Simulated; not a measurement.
Consider the ligand exchange at a Ga–C bond: `[OH][GaH][CH]=S` + H₂S → `[OH][GaH][SH]` + `C=S`.

Isolated molecules relaxed with PBE0-D4/def2-TZVP; ΔE leaves out vibrations. CBS: MP2 limit from def2 TZ/QZ plus the TZ coupled-cluster correction, frozen cores. This one scheme is used for every species. DFT in def2-TZVPP. For Ga outer-core shells are correlated without core-valence functions, which leaves a few kJ/mol of doubt a bond. Scalar relativity is left out up to krypton. Each species was taken in one conformer, which may not be the lowest.

`[OH][GaH][CH]=S`:

Cartesian coordinates in Å:
```
O -1.626 0.576 -0.808
Ga 0.090 0.117 -0.603
C 0.528 -0.420 1.243
S 2.031 -0.842 1.646
H -1.870 0.845 -1.696
H 1.094 0.157 -1.794
H -0.247 -0.432 2.013
```

H₂S:

Z-matrix (Å, degrees):
```
S
H 1 1.341
H 1 1.341 2 92.3
```

`[OH][GaH][SH]`:

Z-matrix (Å, degrees):
```
Ga
S 1 2.188
O 1 1.786 2 112.6
H 1 1.554 2 124.3 3 180.0
H 2 1.345 1 92.3 3 -0.0
H 3 0.959 1 114.2 2 179.9
```

`C=S`:

Z-matrix (Å, degrees):
```
C
S 1 1.599
H 1 1.090 2 122.2
H 1 1.090 2 122.2 3 -180.0
```

```json
{"species": "`[OH][GaH][CH]=S`", "r2SCAN-D4 energy (Eh)": "-2438.13559"}
{"species": "H₂S", "r2SCAN-D4 energy (Eh)": "-399.37429"}
{"species": "`[OH][GaH][SH]`", "r2SCAN-D4 energy (Eh)": "-2400.11423"}
{"species": "`C=S`", "r2SCAN-D4 energy (Eh)": "-437.43432"}
```

Question: Work out ΔE.

Answer: ΔE = (-2400.11423) + (-437.43432) − (-2438.13559) − (-399.37429) = -0.03867 Eh = -24.3 kcal/mol. CCSD(T)/CBS gives -22.8 kcal/mol.

Largest T1 diagnostic among the species: 0.016.

From PBE to PBE0 (25 % exact exchange), in def2-TZVPP and without D4, ΔE moves by −0.9 kcal/mol. In def2-TZVPP, CCSD(T) changes the Hartree–Fock value by +2.4 kcal/mol (the triples alone add +0.2 kcal/mol) and MP2 changes it by +2.0 kcal/mol.

Wall-clock times of runs on species here (3 to 7 atoms): PBE0-D4/def2-TZVPP single point (4 runs), 0.25 to 3.7 s each; r2SCAN-D4/def2-TZVPP single point (4 runs), 0.45 to 4.9 s each; PBE0-D4/def2-TZVP relaxation (4 runs), 0.6 to 59 s each; CCSD(T)/def2-TZVPP single point (4 runs), 0.3 to 82 s each; PBE0-D4/def2-TZVP vibrational analysis (4 runs), 2.9 to 87 s each. They ran on 2 threads of Arm Neoverse V1 or Intel Xeon Platinum 8488C (where recorded). Some hosts were shared with other jobs. The program was a development build.
